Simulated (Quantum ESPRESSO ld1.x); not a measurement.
All-electron atom: the polonium ion Po22+ in [Kr] 4d10 4f14 5s2. Method: scalar-relativistic Kohn-Sham, LDA (Slater exchange, VWN5 correlation), spin-polarised, spherical densities, point nucleus; computed with ld1.x of Quantum ESPRESSO 7.5.

Unscreened Slater integrals over Kohn-Sham orbitals (cm^-1). They are taken over the spin-up orbitals.

integral,value
"F0(5s,5s)",266910
"F0(5s,4f)",318790
"G3(5s,4f)",40073
"F0(5s,4d)",319520
"G2(5s,4d)",37506
"F0(5s,4p)",321850
"G1(5s,4p)",30226
"F0(4f,4f)",484740
"F2(4f,4f)",248430
"F4(4f,4f)",160000
"F6(4f,4f)",116370
"F0(4f,4d)",481000
"F2(4f,4d)",239750
"F4(4f,4d)",155480
"G1(4f,4d)",267260
"G3(4f,4d)",176150
"G5(4f,4d)",126970
"F0(4f,4p)",490230
"F2(4f,4p)",247940
"G2(4f,4p)",210390
"G4(4f,4p)",149540
"F0(4d,4d)",483250
"F2(4d,4d)",246610
"F4(4d,4d)",166270
"F0(4d,4p)",491880
"F2(4d,4p)",252910
"G1(4d,4p)",319160
"G3(4d,4p)",201710
"F0(4p,4p)",501860
"F2(4p,4p)",262350

Run time: the calculation behind this took 0.77 s on one thread (processor not recorded).
